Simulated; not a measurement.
Consider the redistribution: `B[SiH2]CCl` + `O[SiH2]CBr` → `O[SiH2][SiH2]CCl` + `BCBr`.

Calculated with an electronic-structure code (gas phase, PBE0-D4/def2-TZVP geometries, no zero-point term in ΔE). CBS: MP2 limit from def2 TZ/QZ plus the TZ coupled-cluster correction, frozen cores. DFT in def2-TZVPP. For Br outer-core shells are correlated without core-valence functions, which leaves a few kJ/mol of doubt a bond. Scalar relativity is left out up to krypton. One conformer a species, not always the lowest. Close contacts that the SMILES don't draw, and that count in the energies: Cl···B 2.22 Å in `B[SiH2]CCl`; Br···B 2.32 Å in `BCBr`.

| level | ΔE (eV) |
| --- | --- |
| LDA (SPW92) | -0.24 |
| revPBE-D4 | -0.35 |
| r2SCAN-D4 | -0.34 |
| MP2/def2-QZVPP | -0.30 |

**Question.** What does CCSD(T)/CBS give? (Estimate.)

**Answer.** The calculation gave: -0.32 eV. The listed levels differ from it by 0.08, -0.03, -0.02, 0.02 eV.

Largest T1 diagnostic among the species: 0.011.

Leaving LDA and LC-ωPBE aside and taking each functional with its dispersion term where it has one, the values, not all of them listed here, spread over 0.10 eV, from BHLYP-D4 to ωB97M-V. LDA lies +0.11 eV from PBE without D4. At CCSD(T), def2-SVP lies −0.05 eV from the extrapolated value and def2-TZVPP −0.01 eV.

CCSD(T)/CBS has its own doubt, a few kJ/mol and more with outer-core shells, so smaller differences from it don't rank the levels.

Wall times of runs on species here (7 to 12 atoms): revPBE-D4/def2-TZVPP single point (4 runs), 0.75 to 2.9 s each; PBE0-D4/def2-TZVP vibrational analysis (4 runs), 34 s to 2.9 min each. They ran on 2 to 4 threads of various AMD EPYC, Arm Neoverse and Intel Xeon processors (where recorded). Some hosts were shared, so the times are rough. The program was a development build.
